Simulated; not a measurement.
## Nudged elastic band run: BF3H2

Input:

```yaml
crystal:
  periodic: [false, false, false]
  atoms:
    - { symbol: B, position_ang: [-0.003855, 0.333185, -0.041076] }
    - { symbol: H, position_ang: [-0.006054, 0.700898, 1.116442] }
    - { symbol: F, position_ang: [1.139402, 0.233469, -0.718472] }
    - { symbol: F, position_ang: [-1.148951, 0.175887, -0.704252] }
    - { symbol: F, position_ang: [0.06136, -2.012467, 0.829636] }
    - { symbol: H, position_ang: [0.063997, -1.833572, 1.748122] }
basis:
  gaussian: { orbitals: def2-SVP }
hamiltonian:
  xc: revpbe
neb:
  order_check: false
  images: 7
  f_tol: 0.05
  max_iterations: 60
  final_atoms:
    - { symbol: B, position_ang: [0.01366858, -0.48445889, -0.6607222] }
    - { symbol: H, position_ang: [0.01414503, 0.14944369, 2.48333985] }
    - { symbol: F, position_ang: [1.14707933, 0.18439296, -0.84400257] }
    - { symbol: F, position_ang: [-1.1536544, 0.12860615, -0.82526279] }
    - { symbol: F, position_ang: [0.0476154, -1.7693074, -0.3209605] }
    - { symbol: H, position_ang: [0.03704506, -0.6112765, 2.39800821] }
  initial_path:
    images:
      - { positions_ang: [[-0.003855, 0.333185, -0.041076], [-0.006054, 0.700898, 1.116442], [1.139402, 0.233469, -0.718472], [-1.148951, 0.175887, -0.704252], [0.06136, -2.012467, 0.829636], [0.063997, -1.833572, 1.748122]] }
      - { positions_ang: [[-0.0031697, 0.25179681, -0.02869439], [-0.00413826, 0.51956524, 1.22436004], [1.13975569, 0.18078157, -0.70220373], [-1.14805779, 0.13692267, -0.690542], [0.06332997, -1.89397269, 0.74398645], [0.05817909, -1.5976936, 1.68349363]] }
      - { positions_ang: [[-0.0024844, 0.17040861, -0.01631279], [-0.00222253, 0.33823248, 1.33227808], [1.14010939, 0.12809414, -0.68593546], [-1.14716458, 0.09795835, -0.676832], [0.06529994, -1.77547838, 0.65833691], [0.05236118, -1.3618152, 1.61886526]] }
      - { positions_ang: [[-0.0017991, 0.08902042, -0.00393118], [-0.00030679, 0.15689973, 1.44019612], [1.14046308, 0.07540671, -0.66966718], [-1.14627137, 0.05899402, -0.663122], [0.06726992, -1.65698407, 0.57268736], [0.04654327, -1.1259368, 1.55423689]] }
      - { positions_ang: [[-0.0011138, 0.00763223, 0.00845043], [0.00160895, -0.02443303, 1.54811416], [1.14081677, 0.02271928, -0.65339891], [-1.14537817, 0.02002969, -0.64941201], [0.06923989, -1.53848976, 0.48703781], [0.04072536, -0.8900584, 1.48960852]] }
      - { positions_ang: [[0.00258179, -0.11539055, -0.15884273], [0.00474297, 0.01903615, 1.78192058], [1.14238241, 0.0631377, -0.70104983], [-1.14744722, 0.04717381, -0.6933747], [0.06383376, -1.59619417, 0.28503823], [0.03980529, -0.82036293, 1.71670844]] }
      - { positions_ang: [[0.00627739, -0.23841333, -0.32613589], [0.00787699, 0.06250533, 2.01572701], [1.14394805, 0.10355612, -0.74870074], [-1.14951628, 0.07431792, -0.7373374], [0.05842764, -1.65389858, 0.08303865], [0.03888521, -0.75066745, 1.94380836]] }
      - { positions_ang: [[0.00997298, -0.36143611, -0.49342904], [0.01101101, 0.10597451, 2.24953343], [1.14551369, 0.14397454, -0.79635166], [-1.15158534, 0.10146204, -0.78130009], [0.05302152, -1.71160299, -0.11896093], [0.03796514, -0.68097198, 2.17090829]] }
      - { positions_ang: [[0.01366858, -0.48445889, -0.6607222], [0.01414503, 0.14944369, 2.48333985], [1.14707933, 0.18439296, -0.84400257], [-1.1536544, 0.12860615, -0.82526279], [0.0476154, -1.7693074, -0.3209605], [0.03704506, -0.6112765, 2.39800821]] }
```

Launched with:

```bash
$ dft run input.yaml --threads 1 --pin off --max-ram 2048MiB --backend cpu --events-out ev --progress --plain --runs-dir out
```

Output, in part (warnings, iteration lines, the closing report on the highest movable image, with atoms numbered from 0):

```
NEB end point (image 0): max|allowed force component| = 1.961e-2 eV/Å (the criterion of neb.relax_end_points is 1.000e-2)
NEB end point (image 8): max|allowed force component| = 1.338e-2 eV/Å (the criterion of neb.relax_end_points is 1.000e-2)
NEB iter   1: max|band force component| = 6.806e0 eV/Å  barrier→ = 1.9183 eV  barrier← = 3.1930 eV  Δτ_max = 0.2000 Å  (215 SCF iters)
NEB iter   2: max|band force component| = 3.914e0 eV/Å  barrier→ = 0.6450 eV  barrier← = 1.9198 eV  Δτ_max = 0.2000 Å  (220 SCF iters)
NEB iter   3: max|band force component| = 2.869e0 eV/Å  barrier→ = 0.6042 eV  barrier← = 1.8790 eV  Δτ_max = 0.0998 Å  (207 SCF iters)
NEB iter   4: max|band force component| = 1.412e0 eV/Å  barrier→ = 0.6592 eV  barrier← = 1.9340 eV  Δτ_max = 0.0700 Å  (183 SCF iters)
NEB iter   5: max|band force component| = 1.122e0 eV/Å  barrier→ = 0.6221 eV  barrier← = 1.8969 eV  Δτ_max = 0.0359 Å  (180 SCF iters)
NEB iter   6: max|band force component| = 4.851e-1 eV/Å  barrier→ = 0.5911 eV  barrier← = 1.8659 eV  CI = image 3  Δτ_max = 0.0270 Å  (183 SCF iters)
NEB iter   7: max|band force component| = 2.541e-1 eV/Å  barrier→ = 0.5934 eV  barrier← = 1.8682 eV  CI = image 3  Δτ_max = 0.1245 Å  (188 SCF iters)
NEB iter   8: max|band force component| = 1.620e0 eV/Å  barrier→ = 0.6003 eV  barrier← = 1.8751 eV  CI = image 3  Δτ_max = 0.0637 Å  (191 SCF iters)
NEB iter   9: max|band force component| = 1.223e0 eV/Å  barrier→ = 0.5984 eV  barrier← = 1.8732 eV  CI = image 3  Δτ_max = 0.0998 Å  (183 SCF iters)
NEB iter  10: max|band force component| = 1.553e-1 eV/Å  barrier→ = 0.5980 eV  barrier← = 1.8728 eV  CI = image 3  Δτ_max = 0.0802 Å  (174 SCF iters)
NEB iter  11: max|band force component| = 3.153e-1 eV/Å  barrier→ = 0.5978 eV  barrier← = 1.8726 eV  CI = image 3  Δτ_max = 0.0399 Å  (190 SCF iters)
NEB iter  12: max|band force component| = 7.658e-2 eV/Å  barrier→ = 0.5978 eV  barrier← = 1.8726 eV  CI = image 3  Δτ_max = 0.0795 Å  (162 SCF iters)
NEB iter  13: max|band force component| = 3.178e-1 eV/Å  barrier→ = 0.5978 eV  barrier← = 1.8726 eV  CI = image 3  Δτ_max = 0.0402 Å  (138 SCF iters)
NEB iter  14: max|band force component| = 5.986e-2 eV/Å  barrier→ = 0.5978 eV  barrier← = 1.8726 eV  CI = image 3  Δτ_max = 0.0049 Å  (126 SCF iters)
NEB iter  15: max|band force component| = 1.715e-2 eV/Å  barrier→ = 0.5978 eV  barrier← = 1.8726 eV  CI = image 3  Δτ_max = 0.0000 Å  (292 SCF iters)
Total energy: -8851.83970697 eV, -325.2991092386 hartree
Atom 0 at     0.010474    -0.170421     0.053416 Å, force     0.000019     0.000146    -0.000360 eV/Å
Atom 1 at     0.009485     0.192983     1.357902 Å, force    -0.000029     0.000025     0.000024 eV/Å
Atom 2 at     1.164312     0.132845    -0.556416 Å, force    -0.000039    -0.000056     0.000050 eV/Å
Atom 3 at    -1.163115     0.078665    -0.543114 Å, force     0.000027    -0.000003     0.000079 eV/Å
Atom 4 at     0.049883    -1.739032     0.561809 Å, force     0.000038    -0.000012    -0.000046 eV/Å
Atom 5 at     0.034859    -0.897641     1.356803 Å, force    -0.000016    -0.000100     0.000253 eV/Å
Dipole moment:     0.002153     0.005168     0.397216 e Å
```

It converged. A vibrational analysis at the climbing image gives one clearly imaginary mode, 1016i cm⁻¹: a first-order saddle point. The orbitals stay closed-shell, which can raise the energy where a bond breaks towards radicals; this wasn't checked here.

Final band (atoms are numbered from 1 in the order of the input):

| image | path coordinate (Å) | energy (eV) | B1–H2 (Å) | F5–H6 (Å) | B1–F5 (Å) |
| --- | --- | --- | --- | --- | --- |
| 0 | 0.00 | 0.00 | 1.21 | 0.94 | 2.50 |
| 1 | 0.46 | 0.03 | 1.22 | 0.94 | 2.33 |
| 2 | 0.93 | 0.18 | 1.24 | 0.96 | 2.02 |
| 3 | 1.39 | 0.60 | 1.35 | 1.16 | 1.65 |
| 4 | 1.83 | -0.30 | 1.62 | 1.58 | 1.42 |
| 5 | 2.28 | -1.01 | 2.02 | 2.03 | 1.34 |
| 6 | 2.72 | -1.21 | 2.42 | 2.44 | 1.33 |
| 7 | 3.16 | -1.26 | 2.81 | 2.80 | 1.33 |
| 8 | 3.61 | -1.27 | 3.21 | 2.96 | 1.33 |

Time of the run: 110 s on 1 thread of Arm Neoverse V2, with other jobs on the host, peak memory 0.11 GiB.
